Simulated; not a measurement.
Consider the ligand exchange at the Si–N bond: `BN(C)[SiH2]S` + `[OH][AlH2]` → `[AlH2][O][SiH2]S` + `BNC`.

Gas-phase electronic energies from the program, PBE0-D4/def2-TZVP geometries. CBS: MP2 limit from def2 TZ/QZ plus the TZ coupled-cluster correction, frozen cores. This one scheme is used for every species. Functionals use def2-TZVPP. One conformer a species, not always the lowest.

`BN(C)[SiH2]S`:

```xyz
13

B    -0.232    1.050    1.219
N     0.261    0.271    0.172
C     1.694    0.177   -0.099
Si   -0.702   -0.726   -0.901
S    -2.799   -0.470   -0.736
H     0.545    1.662    1.899
H    -1.408    1.094    1.427
H     2.244    0.775    0.628
H     2.045   -0.858   -0.030
H     1.931    0.546   -1.103
H    -0.314   -2.140   -0.659
H    -0.380   -0.363   -2.304
H    -2.885   -1.019    0.488
```

`[OH][AlH2]`:

Z-matrix (Å, degrees):
```
Al
O 1 1.696
H 1 1.585 2 119.7
H 1 1.577 2 116.0 3 -180.0
H 2 0.956 1 123.4 3 -0.0
```

`[AlH2][O][SiH2]S`:

```xyz
9

Al    0.720    0.360    1.871
O     0.693   -0.289    0.310
Si    0.104   -0.514   -1.182
S    -1.355    0.949   -1.732
H     2.119    0.432    2.595
H    -0.647    0.815    2.518
H    -0.499   -1.866   -1.261
H     1.176   -0.345   -2.192
H    -2.310    0.459   -0.925
```

`BNC`:

Z-matrix (Å, degrees):
```
C
N 1 1.444
H 1 1.090 2 109.0
H 1 1.094 2 111.6 3 119.5
H 1 1.094 2 111.6 3 -119.5
B 2 1.383 1 126.9 3 0.1
H 2 1.008 1 113.9 3 -179.9
H 6 1.197 2 118.8 1 180.0
H 6 1.199 2 118.9 1 -0.0
```

(1) Is it downhill or uphill in electronic energy at CCSD(T)/CBS, and by how much? (An estimate is asked.)

(2) What do these levels give: PBE0-D4, PBE0, SCS-MP2/def2-TZVPP, HF/def2-QZVPP, MP2/def2-QZVPP, MP2/CBS(def2)? (Best estimate.)

Largest T1 diagnostic among the species: 0.012.

Results:

(1) The program gave: Downhill: ΔE = -83.7 kJ/mol.

(2) The calculation gave: PBE0-D4 -83.1, PBE0 -87.0, SCS-MP2/def2-TZVPP -86.1, HF/def2-QZVPP -109.5, MP2/def2-QZVPP -81.5, MP2/CBS(def2) -81.0 kJ/mol.

The D4 term adds +7.2 kJ/mol with B3LYP and +3.9 kJ/mol with PBE0; it sums over pairs of atoms, weighted by their polarisabilities, and B3LYP, whose exchange is more repulsive, gets the larger term. From PBE to PBE0 (25 % exact exchange), in def2-TZVPP and without D4, ΔE moves by −3.4 kJ/mol.

B3LYP here is the variant with VWN-RPA as its local correlation; programs differ in this.

Wall times of runs on species here (5 to 13 atoms): PBE0-D4/def2-TZVPP single point (4 runs), 0.7 to 4.4 s each on 2 to 4 threads; MP2/def2-QZVPP single point (3 runs), 4.6 to 45 s each on 2 to 4 threads; PBE0-D4/def2-TZVP relaxation (4 runs), 2.9 to 70 s each on 2 to 4 threads; PBE0-D4/def2-TZVP vibrational analysis (3 runs), 22 s to 2.3 min each on 2 to 4 threads; CCSD(T)/def2-QZVPP single point, 30 s on 2 threads; CCSD(T)/def2-TZVPP single point (4 runs), 2.9 s to 4.6 min each on 2 to 4 threads. They ran on Arm Neoverse V1 or Arm Neoverse V2 (where recorded). Some hosts were shared with other jobs. The program was a development build.
